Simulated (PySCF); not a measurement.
## A series of derivatives of FCCC([SiH3])[SiH3]

Parent skeleton `[F:1][CH2:2][CH2:3][CH:4]([SiH3:5])[SiH3:6]`; one hydrogen on atom 4 is replaced by X. Hydrogens on one atom are averaged.

Calculated, not measured (PySCF 2.14.0 with density-fitted response routines): NMR shieldings at PBE0/pcSseg-1/GIAO, GFN2-xTB structure. One conformer, non-relativistic Hamiltonian, no solvent model, rapidly exchanging positions averaged.

δ = σ(ref) − σ, references computed at the same level: ¹⁹F vs CFCl3; TMS for ¹³C, ²⁹Si, ¹H.

Parent (X = H): F1 -239.1, C2 90.2, C3 35.7, C4 2.7, Si5/Si6 -64.4, H(C2) 4.84, H(C3) 1.79, H(Si5)/H(Si6) 3.94 ppm. Effects are Δδ = δ(X) − δ(H), positive for deshielding.

Known members:
```json
{"X": "CHCl2", "F1": "-6.0", "C2": "-7.7", "C3": "+1.7", "C4": "+24.4", "Si5/Si6": "+4.2", "H(C2)": "+0.05", "H(C3)": "+0.25", "H(Si5)/H(Si6)": "+0.12"}
{"X": "CH2SiH3", "F1": "-4.2", "C2": "-2.3", "C3": "+2.4", "C4": "+9.0", "Si5/Si6": "+6.7", "H(C2)": "+0.18", "H(C3)": "+0.24", "H(Si5)/H(Si6)": "-0.03"}
{"X": "vinyl", "F1": "-0.6", "C2": "-4.3", "C3": "+6.5", "C4": "+16.0", "Si5/Si6": "+8.7", "H(C2)": "-0.05", "H(C3)": "+0.09", "H(Si5)/H(Si6)": "+0.03"}
{"X": "OCH3", "F1": "-16.0", "C2": "-6.2", "C3": "-1.5", "C4": "+62.2", "Si5/Si6": "-1.5", "H(C2)": "+0.08", "H(C3)": "+0.49", "H(Si5)/H(Si6)": "+0.02"}
{"X": "OCHO", "F1": "-1.7", "C2": "-6.6", "C3": "+7.3", "C4": "+61.8", "Si5/Si6": "-3.9", "H(C2)": "+0.24", "H(C3)": "+0.32", "H(Si5)/H(Si6)": "+0.31"}
```

Four more derivatives gave (Δδ, ppm):
```json
{"compound": "1", "F1": "+0.8", "C2": "-7.9", "C3": "-2.5", "C4": "+12.6", "Si5/Si6": "+0.3", "H(C2)": "+0.08", "H(C3)": "+0.23", "H(Si5)/H(Si6)": "-0.12"}
{"compound": "2", "F1": "-8.0", "C2": "-3.5", "C3": "-0.2", "C4": "+24.0", "Si5/Si6": "+1.2", "H(C2)": "+0.03", "H(C3)": "+0.32", "H(Si5)/H(Si6)": "+0.15"}
{"compound": "3", "F1": "-11.9", "C2": "-9.3", "C3": "-4.2", "C4": "+48.9", "Si5/Si6": "+6.7", "H(C2)": "-0.09", "H(C3)": "+0.64", "H(Si5)/H(Si6)": "+0.03"}
{"compound": "4", "F1": "-1.3", "C2": "-4.6", "C3": "+2.7", "C4": "-2.4", "Si5/Si6": "+11.4", "H(C2)": "+0.29", "H(C3)": "+0.13", "H(Si5)/H(Si6)": "+0.19"}
```

**Question.** Their substituents are CH2F, CN, COOCH3, N=CH2. Which is which?

**Answer.** 1: X = CH2F (FCCC([SiH3])([SiH3])CF); 2: X = COOCH3 (COC(=O)C([SiH3])([SiH3])CCF); 3: X = N=CH2 (C=NC([SiH3])([SiH3])CCF); 4: X = CN (N#CC([SiH3])([SiH3])CCF).

Unscaled 19F shifts against computed CFCl3 carry errors that often reach 10 to 50 ppm.

Cost: 10 timed runs behind this (PBE0/pcSseg-1 NMR shielding; inputs of 17 to 23 atoms) took 22 s to 1.8 min of wall time each (median 68 s), on one thread of various AMD EPYC and Arm Neoverse processors. The hosts were shared, so the times are rough.
